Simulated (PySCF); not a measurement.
## Computed properties of C2H8FNSi, SMILES [SiH2]([C@H](N)C)F

C₂H₈FNSi, SMILES C[C@@H](N)[SiH2]F. The structure is a stationary point at TPSSh-D3(BJ)/def2-SVP. The structure was generated by enumeration; whether it is a known compound was not checked. One conformer was computed; it need not be the lowest. All values are computed for the isolated molecule unless a solvent is named; none is compared with measurement here.

**Structure.** All 33 harmonic modes at TPSSh-D3(BJ)/def2-SVP (PySCF) are real, so it is a minimum. With heavy atoms numbered as in [CH3:1][C@@H:2]([NH2:3])[SiH2:4][F:5], the shortest bond between them is C2–N3 at 1.469 Å and the longest C2–Si4 at 1.888 Å.

**Vibrations.** The strongest infrared lines (harmonic, unscaled, degenerate partners summed) lie at 935 cm⁻¹ (224 km/mol, H 63 %, Si 20 %, C 8 %), 2263 cm⁻¹ (135 km/mol, H 97 %), 2285 cm⁻¹ (117 km/mol, H 96 %). The softest mode is at 83 cm⁻¹ and the zero-point energy is 64.3 kcal/mol.

**Electronic structure.** M06-2X/def2-TZVP (PySCF) places the frontier levels at -8.50 and 0.99 eV, a gap of 9.49 eV, and gives a dipole moment of 2.14 D and a mean polarisability of 57.3 bohr³. PBE/def2-TZVP (PySCF) at the same geometry gives -5.63 and -0.64 eV, so its gap is 4.50 eV narrower. An orbital gap is neither the optical nor the fundamental gap.

**Excitations.** TDDFT-B3LYP/def2-SVPD (PySCF) has S1 at 5.91 eV (210 nm, f = 0.008, weak); the most intense of the 10 singlets computed lies at 7.79 eV (f = 0.07). T1 (TDA) is at 5.73 eV. TDDFT-PBE/def2-SVPD (PySCF) puts S1 at 5.05 eV. No vertical singlet excitation falls in the visible range (under 3.1 eV).

**NMR.** GIAO shifts at B3LYP/pcSseg-1 (PySCF) (non-relativistic, atoms alike by connectivity averaged): ¹³C from 19.1 to 42.0 ppm against TMS; ¹H from 1.2 to 5.0 ppm against TMS; ²⁹Si at 7.4 ppm against TMS; ¹⁹F at -232.7 ppm against CFCl3.

**Solvation.** SMD-ωB97X/def2-SVP (PySCF) gives -1.7 kcal/mol in water, -2.1 kcal/mol in n-hexane, -3.7 kcal/mol in chlorobenzene (1 M in both phases, gas-phase geometry); of these solvents chlorobenzene holds the molecule best.
